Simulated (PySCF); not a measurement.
The PySCF input:
```python
from pyscf import gto, scf, dft

mol = gto.Mole()
mol.atom = '''
    Si   -0.00000000   -0.00000000   -0.10104690
    H     0.00000000    0.00000000    1.41465662
'''
mol.basis = 'cc-pvdz'
mol.spin = 3
mol.verbose = 4
mol.build()

mf = dft.UKS(mol)
mf.xc = 'pbe'
mf.kernel()
```

Task: What does this run give for the Mulliken (on the basis functions themselves) charges in atom order, number of basis functions, HOMO energy, total energy?

Result: 
The Mulliken (on the basis functions themselves) charges in atom order is Si1 -0.08, H2 0.08, the number of basis functions comes out as 23 and the HOMO energy is -4.81 eV. The total energy is -289.7715 Eh.

These values belong to the quartet set by `mol.spin = 3`, an excited state of SiH, whose ground state is a doublet. The HOMO is that of the majority spin.
